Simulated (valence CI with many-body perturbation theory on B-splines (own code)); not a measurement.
# E1 line list for Md⁹⁵⁺

Computed by valence CI with perturbative core correlation (CI+MBPT): four valence electrons over a frozen Dirac-Fock core [He], a basis of 11 s, 11 p, 10 d, 8 f, 5 g, 2 h functions for each j, with the one-electron correlation potential Σ1, the two-electron term Σ2, the three-electron term Σ3, Breit, model QED; selected CI, second order for the rest, scaled by the run's own slope (own B-spline code, finite nucleus).

The last digits are not significant, and no measured levels were compared; by estimate large intervals hold to a few tenths of a per cent, small ones and those within an open d or f shell to about a per cent. Among the levels kept, up to 1000 cm⁻¹ of a level comes from second order outside the variational space, and about a tenth of that is noise between levels of different J, which matters for small intervals.

Lines 101 to 150 of 560 in falling wavelength, among levels below 271270 × 10³ cm⁻¹, chosen from the strongest by gf and those to the six lowest levels. Wavelengths and rates use the calculated energies. Electric multipoles are in the length gauge with retardation, E1 and E2 with the static RPA response of the core. Weak lines are less certain than strong ones. Lines between different terms over intervals too small for the method are left out, as are lines whose strength nearly cancels. The highest levels of a list are the least certain.

Levels are named by their leading jj configuration (3d3/2^4 stands for four electrons in 3d with j = 3/2), which in mixed levels can hold well under half, so a name can repeat and another be missing. Letters in brackets count levels of one name in rising energy.

| λ vac (nm) | Upper | Lower | A (s⁻¹) | log gf | Branch % |
| --- | --- | --- | --- | --- | --- |
| 0.6125 | (2s^2 2p3/2 3d3/2) J=1 | (2s^2 2p3/2 3p1/2) J=1 | 2.26e+13 | -0.42 | 0.3 |
| 0.6124 | (2s 2p1/2 2p3/2 3d3/2) J=1 [a] | (2s 2p1/2 2p3/2 3p1/2) J=2 [a] | 4.37e+12 | -1.13 | 0.2 |
| 0.6124 | (2s 2p1/2 2p3/2 3p3/2) J=1 [a] | (2s 2p1/2 2p3/2 3s) J=1 [a] | 3.06e+13 | -0.29 | 3.3 |
| 0.6123 | (2s^2 2p3/2 3d3/2) J=1 | (2s^2 2p3/2 3p1/2) J=2 | 4.70e+12 | -1.10 | 0.1 |
| 0.6123 | (2s 2p1/2 2p3/2 3d3/2) J=2 [c] | (2s 2p1/2 2p3/2 3p1/2) J=2 [c] | 7.42e+12 | -0.68 | 0.6 |
| 0.6122 | (2s 2p1/2 2p3/2 3d3/2) J=2 [c] | (2s 2p1/2 2p3/2 3p1/2) J=1 [b] | 1.96e+13 | -0.26 | 1.5 |
| 0.6120 | (2s^2 2p1/2 3d3/2) J=2 | (2s^2 2p1/2 3p1/2) J=1 | 2.78e+13 | -0.11 | 2.8 |
| 0.6119 | (2s 2p1/2 2p3/2 3d3/2) J=3 [a] | (2s 2p1/2 2p3/2 3p1/2) J=2 [a] | 2.45e+13 | -0.02 | 1.4 |
| 0.6118 | (2s 2p1/2 2p3/2 3d3/2) J=2 [a] | (2s 2p1/2 2p3/2 3p1/2) J=1 [a] | 1.38e+13 | -0.41 | 0.7 |
| 0.6117 | (2p1/2^2 2p3/2 3d3/2) J=1 | (2p1/2^2 2p3/2 3p1/2) J=1 | 2.34e+13 | -0.40 | 1.2 |
| 0.6114 | (2s 2p1/2 2p3/2 3d3/2) J=3 [c] | (2s 2p1/2 2p3/2 3p1/2) J=2 [c] | 2.74e+13 | 0.03 | 3.1 |
| 0.6114 | (2p1/2^2 2p3/2 3d3/2) J=1 | (2p1/2^2 2p3/2 3p1/2) J=2 | 4.87e+12 | -1.09 | 0.2 |
| 0.6102 | (2s 2p1/2 2p3/2 3d3/2) J=4 | (2s 2p1/2 2p3/2 3p1/2) J=3 | 2.80e+13 | 0.15 | 8.4 |
| 0.6101 | (2p1/2^2 2p3/2 3p3/2) J=1 | (2p1/2^2 2p3/2 3s) J=1 | 2.54e+13 | -0.37 | 1.1 |
| 0.6098 | (2p1/2^2 2p3/2 3p3/2) J=3 | (2p1/2^2 2p3/2 3s) J=2 | 3.61e+13 | 0.15 | 2.1 |
| 0.6093 | (2s 2p1/2 2p3/2 3d3/2) J=1 [a] | (2s 2p1/2 2p3/2 3p1/2) J=1 [a] | 2.35e+13 | -0.41 | 1.3 |
| 0.6093 | (2s 2p1/2 2p3/2 3p3/2) J=2 [b] | (2s 2p1/2 2p3/2 3s) J=2 [b] | 2.26e+13 | -0.20 | 2.8 |
| 0.6092 | (2s 2p1/2 2p3/2 3p3/2) J=3 [c] | (2s 2p1/2 2p3/2 3s) J=2 [c] | 3.49e+13 | 0.13 | 3.0 |
| 0.6089 | (2s 2p1/2 2p3/2 3p3/2) J=2 [c] | (2s 2p1/2 2p3/2 3s) J=1 [c] | 3.35e+13 | -0.03 | 2.7 |
| 0.6088 | (2s^2 2p3/2 3d3/2) J=0 | (2s^2 2p3/2 3p1/2) J=1 | 2.78e+13 | -0.81 | 0.5 |
| 0.6083 | (2s 2p1/2 2p3/2 3p3/2) J=2 [c] | (2s 2p1/2 2p3/2 3s) J=2 [c] | 4.50e+12 | -0.90 | 0.4 |
| 0.6083 | (2s 2p1/2 2p3/2 3d3/2) J=1 [c] | (2s 2p1/2 2p3/2 3p1/2) J=0 | 1.90e+13 | -0.50 | 0.7 |
| 0.6080 | (2s 2p1/2 2p3/2 3d3/2) J=1 [c] | (2s 2p1/2 2p3/2 3p1/2) J=1 [b] | 5.88e+12 | -1.01 | 0.2 |
| 0.6079 | (2p1/2^2 2p3/2 3d3/2) J=0 | (2p1/2^2 2p3/2 3p1/2) J=1 | 2.88e+13 | -0.80 | 6.7 |
| 0.6078 | (2s^2 2p3/2 3p3/2) J=1 | (2s^2 2p3/2 3s) J=1 | 3.32e+13 | -0.26 | 41.7 |
| 0.6075 | (2s 2p1/2 2p3/2 3d3/2) J=3 [b] | (2s 2p1/2 2p3/2 3p1/2) J=3 | 1.34e+13 | -0.29 | 0.2 |
| 0.6070 | (2s 2p1/2 2p3/2 3d3/2) J=0 [a] | (2s 2p1/2 2p3/2 3p1/2) J=1 [a] | 2.90e+13 | -0.80 | 5.4 |
| 0.6058 | (2s 2p1/2 2p3/2 3p3/2) J=2 [a] | (2s 2p1/2 2p3/2 3s) J=1 [a] | 1.63e+13 | -0.35 | 2.0 |
| 0.6057 | (2p1/2^2 2p3/2 3p3/2) J=1 | (2p1/2^2 2p3/2 3s) J=2 | 5.35e+12 | -1.05 | 0.2 |
| 0.6042 | (2s^2 2p3/2 3p3/2) J=3 | (2s^2 2p3/2 3s) J=2 | 4.13e+13 | 0.20 | 51.4 |
| 0.6042 | (2s 2p1/2 2p3/2 3d3/2) J=2 [d] | (2s 2p1/2 2p3/2 3p1/2) J=2 [c] | 5.36e+12 | -0.83 | 0.1 |
| 0.6042 | (2s 2p1/2 2p3/2 3p3/2) J=3 [b] | (2s 2p1/2 2p3/2 3s) J=2 [b] | 1.58e+13 | -0.22 | 2.0 |
| 0.6041 | (2s 2p1/2 2p3/2 3d3/2) J=2 [d] | (2s 2p1/2 2p3/2 3p1/2) J=1 [b] | 3.01e+12 | -1.08 | 0.1 |
| 0.6040 | (2s 2p1/2 2p3/2 3d3/2) J=2 [b] | (2s 2p1/2 2p3/2 3p1/2) J=3 | 6.70e+12 | -0.74 | 0.1 |
| 0.6039 | (2s 2p1/2 2p3/2 3p3/2) J=4 | (2s 2p1/2 2p3/2 3s) J=3 | 4.10e+13 | 0.30 | 68.8 |
| 0.6035 | (2s^2 2p3/2 3p3/2) J=1 | (2s^2 2p3/2 3s) J=2 | 6.90e+12 | -0.95 | 8.7 |
| 0.6035 | (2s^2 2p1/2 3d3/2) J=1 | (2s^2 2p1/2 3p1/2) J=1 | 1.01e+13 | -0.78 | 0.1 |
| 0.6033 | (2s 2p1/2 2p3/2 3p3/2) J=3 [a] | (2s 2p1/2 2p3/2 3s) J=2 [a] | 4.09e+13 | 0.19 | 33.3 |
| 0.6028 | (2s 2p1/2 2p3/2 3d3/2) J=1 [d] | (2s 2p1/2 2p3/2 3p1/2) J=2 [c] | 4.66e+12 | -1.12 | 0.1 |
| 0.6027 | (2s 2p1/2 2p3/2 3d3/2) J=1 [d] | (2s 2p1/2 2p3/2 3p1/2) J=1 [b] | 8.87e+12 | -0.84 | 0.1 |
| 0.6023 | (2s 2p1/2 2p3/2 3p3/2) J=1 [b] | (2s 2p1/2 2p3/2 3s) J=2 [b] | 3.24e+13 | -0.28 | 2.1 |
| 0.6020 | (2s 2p1/2 2p3/2 3p3/2) J=2 [d] | (2s 2p1/2 2p3/2 3s) J=2 [c] | 1.31e+13 | -0.45 | 0.7 |
| 0.6002 | (2p1/2^2 2p3/2 3p3/2) J=2 | (2p1/2^2 2p3/2 3s) J=1 | 1.80e+13 | -0.31 | 0.8 |
| 0.5996 | (2s 2p1/2 2p3/2 3p3/2) J=1 [c] | (2s 2p1/2 2p3/2 3s) J=1 [c] | 1.56e+13 | -0.60 | 1.5 |
| 0.5989 | (2s^2 2p1/2 3p3/2) J=2 | (2s^2 2p1/2 3s) J=1 | 4.24e+13 | 0.06 | 66.5 |
| 0.5987 | (2s 2p1/2^2 3p3/2) J=2 | (2s 2p1/2^2 3s) J=1 | 3.97e+13 | 0.03 | 8.4 |
| 0.5984 | (2s 2p1/2 2p3/2 3p3/2) J=1 [a] | (2s 2p1/2 2p3/2 3s) J=2 [a] | 7.63e+12 | -0.91 | 0.8 |
| 0.5984 | (2s 2p1/2 2p3/2 3p3/2) J=0 [a] | (2s 2p1/2 2p3/2 3s) J=1 [a] | 3.56e+13 | -0.72 | 2.6 |
| 0.5983 | (2s^2 2p1/2 3p3/2) J=1 | (2s^2 2p1/2 3s) J=1 | 1.45e+13 | -0.63 | 26.2 |
| 0.5980 | (2s 2p1/2 2p3/2 3p3/2) J=2 [b] | (2s 2p1/2 2p3/2 3s) J=1 [a] | 2.74e+12 | -1.13 | 0.3 |

(1) How does gf follow from A for the line at 0.5983 nm?

Answers

(1) gf = 1.4992 × (2J+1)_upper × A / σ², with σ = 16715060 cm⁻¹ and 2J+1 = 3: gf = 0.233.

Cost: the run behind this took 76 s on one thread of AMD EPYC 7R43 (Zen 3). The host was shared with other jobs, which can slow a run.
